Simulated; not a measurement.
## What each rung costs, and what it gives

Saddle point of CH$_{6}$F$_{2}$OSi, singlet (SiH₂F₂ ([F][SiH2][F]) + CH₄O ([CH3][OH]) → CH₄F₂OSi ([CH3][O][SiH]([F])[F]) + H₂; bonds formed: Si1–O7, H2–H6; bonds broken: Si1–H2, H6–O7), PBE0-D4/def2-TZVP structure:

Si1  (-0.490, 0.703, -1.008)
H2  (1.174, 0.924, -1.367)
F3  (-0.588, -0.361, -2.193)
F4  (-1.879, 0.348, -0.251)
H5  (-0.767, 2.118, -1.315)
H6  (1.267, 0.377, -0.356)
O7  (0.469, 0.164, 0.395)
C8  (0.249, -0.881, 1.348)
H9  (0.510, -1.846, 0.912)
H10  (0.863, -0.679, 2.224)
H11  (-0.807, -0.865, 1.610)
(Å)

Barriers are electronic and count from the start structure reached by relaxing down the imaginary mode.

Program: an electronic-structure code. Basis: as named in each row. Cores are frozen in the correlated methods. B3LYP uses VWN-RPA correlation. Extrapolation: Hartree–Fock as exp(−7.88 √X), correlation as X^−2.97.

Times are rough, for one single point on 8 threads of a shared host (Intel Xeon 6975P-C).

The estimate by CCSD(T) at an estimated basis limit (MP2 extrapolated from triple and quadruple zeta, plus CCSD(T) − MP2 in triple zeta) is 1.356 eV.

```json
{"method": "HF", "basis": "STO-3G", "time (s)": "under 1", "barrier (eV)": "2.839", "method less estimate": "1.483"}
{"method": "PBE-D4", "basis": "STO-3G", "time (s)": "under 1", "barrier (eV)": "1.187", "method less estimate": "-0.170"}
{"method": "SPW92", "basis": "def2-SVP", "time (s)": "under 1", "barrier (eV)": "0.612", "method less estimate": "-0.744"}
{"method": "B3LYP-D4", "basis": "6-31G", "time (s)": "under 1", "barrier (eV)": "1.418", "method less estimate": "0.062"}
{"method": "PBE-D4", "basis": "def2-SVP", "time (s)": "under 1", "barrier (eV)": "1.042", "method less estimate": "-0.314"}
{"method": "PBE0-D4", "basis": "def2-SVP", "time (s)": "under 1", "barrier (eV)": "1.182", "method less estimate": "-0.174"}
{"method": "SPW92", "basis": "def2-TZVPP", "time (s)": "under 1", "barrier (eV)": "0.675", "method less estimate": "-0.681"}
{"method": "PBE-D4", "basis": "def2-TZVPP", "time (s)": "under 1", "barrier (eV)": "1.084", "method less estimate": "-0.272"}
{"method": "BLYP-D4", "basis": "def2-TZVPP", "time (s)": "under 1", "barrier (eV)": "1.271", "method less estimate": "-0.085"}
{"method": "B3LYP-D4", "basis": "def2-TZVPP", "time (s)": "under 1", "barrier (eV)": "1.336", "method less estimate": "-0.021"}
{"method": "BHLYP-D4", "basis": "def2-TZVPP", "time (s)": "under 1", "barrier (eV)": "1.474", "method less estimate": "0.117"}
{"method": "PBE0-D4", "basis": "def2-TZVPP", "time (s)": "under 1", "barrier (eV)": "1.199", "method less estimate": "-0.157"}
{"method": "wB97M-V", "basis": "def2-SVP", "time (s)": "1", "barrier (eV)": "1.240", "method less estimate": "-0.116"}
{"method": "CAM-B3LYP-D4", "basis": "def2-TZVPP", "time (s)": "1", "barrier (eV)": "1.315", "method less estimate": "-0.042"}
{"method": "r2SCAN-D4", "basis": "def2-TZVPP", "time (s)": "1", "barrier (eV)": "1.136", "method less estimate": "-0.220"}
{"method": "r2SCAN0-D4", "basis": "def2-TZVPP", "time (s)": "1", "barrier (eV)": "1.222", "method less estimate": "-0.134"}
{"method": "B2PLYP", "basis": "def2-TZVPP", "time (s)": "2", "barrier (eV)": "1.369", "method less estimate": "0.013"}
{"method": "PBE-QIDH", "basis": "def2-TZVPP", "time (s)": "2", "barrier (eV)": "1.283", "method less estimate": "-0.073"}
{"method": "RPA on PBE", "basis": "def2-TZVPP", "time (s)": "2", "barrier (eV)": "1.431", "method less estimate": "0.075"}
{"method": "wB97X-V", "basis": "def2-TZVPP", "time (s)": "2", "barrier (eV)": "1.331", "method less estimate": "-0.026"}
{"method": "CCSD(T)", "basis": "def2-SVP", "time (s)": "2", "barrier (eV)": "1.512", "method less estimate": "0.155"}
{"method": "B97M-V", "basis": "def2-TZVPP", "time (s)": "2", "barrier (eV)": "1.233", "method less estimate": "-0.123"}
{"method": "wB97M-V", "basis": "def2-TZVPP", "time (s)": "2", "barrier (eV)": "1.290", "method less estimate": "-0.066"}
{"method": "MP2", "basis": "def2-QZVPP", "time (s)": "7", "barrier (eV)": "1.310", "method less estimate": "-0.046"}
{"method": "CCSD(T)", "basis": "def2-TZVPP", "time (s)": "21", "barrier (eV)": "1.386", "method less estimate": "0.030"}
```

All methods are single points on the PBE0-D4 structures.

T1 diagnostic: at most 0.012.

Labels in which every atom is bracketed show which atoms are joined, not bond orders.
